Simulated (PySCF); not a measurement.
NO, charge -1, closed-shell singlet (an excited state: the ground state of NO⁻, as of the isoelectronic O₂, is a triplet), at the geometry optimised at the base level (a state made from the parent by changing its charge) (in this run its highest filled SCF level lies above zero, so its values depend strongly on the basis, on diffuse functions most of all). Base run: PBE0/def2-SVP, frequencies in PySCF.

PySCF was given this input:
```python
from pyscf import gto, scf, dft
from pyscf.hessian import thermo

mol = gto.Mole()
mol.atom = '''
    N    -0.000000   -0.000000   -0.667405
    O     0.000000    0.000000    0.583980
'''
mol.basis = 'def2-svp'
mol.charge = -1
mol.spin = 0
mol.verbose = 3
mol.build()

mf = dft.RKS(mol)
mf.xc = 'pbe0'
mf.kernel()
hess = mf.Hessian().kernel()
freq = thermo.harmonic_analysis(mf.mol, hess)
print('frequencies / cm-1', freq['freq_wavenumber'].round(1))
th = thermo.thermo(mf, freq['freq_au'], 298.15, 101325)
thermo.dump_thermo(mf.mol, th)
```

The base run was repeated with changes; each row names its change, and settings that it needs were set with it.

```
change                                          lowest frequency (cm⁻¹, imaginary negative)  highest frequency (cm⁻¹)  ZPE (kcal/mol)  G - E (kcal/mol)  S (cal/mol/K)  symmetry number
----------------------------------------------  -------------------------------------------  ------------------------  --------------  ----------------  -------------  ---------------
base                                                                                   1583                      1583            2.26             -9.97           48.0                1
geometry = optimised, then displaced by 0.05 Å                                         1896                      1896            2.71             -9.47           47.8                1
pressure (Pa) = 1000000                                                                1583                      1583            2.26             -8.62           43.4                1
grids.level = 5                                                                        1583                      1583            2.26             -9.97           48.0                1
basis, same geometry = cc-pVDZ                                                         1584                      1584            2.26             -9.97           48.0                1
rotations projected out = off                                                           -14                      1583            2.26             -9.97           48.0                1
temperature (K) = 400                                                                  1583                      1583            2.26            -14.97           50.1                1
temperature (K) = 1500                                                                 1583                      1583            2.26            -76.88           60.6                1
basis, same geometry = STO-3G                                                          1948                      1948            2.78             -9.45           48.0                1
```

Harmonic values, unscaled, for an ideal gas; the base geometry was optimised at the base level, and rows that don't name a geometry use it.
